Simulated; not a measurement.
Values are calculated unless marked as measured or tabulated.
Ca I, configuration [Ar] 4s2. Level of theory: non-relativistic Kohn-Sham, PBE, spin-polarised, spherical densities, point nucleus (a radial shooting solver on a logarithmic mesh with Libxc functionals).

X-ray form factor f0, the Fourier transform of the density (f0(0) = 20):

sin(theta)/lambda (1/angstrom)  f0 (electrons)
0.05                                    19.130
0.1                                     17.379
0.15                                    15.731
0.2                                     14.292
0.25                                    12.950
0.3                                     11.698
0.4                                      9.644
0.5                                      8.263
0.6                                      7.371
0.8                                      6.198
1                                        5.177
1.25                                     3.978
1.5                                      3.015
2                                        1.896

Run time: the calculation behind this took 0.23 s on one thread (processor not recorded).
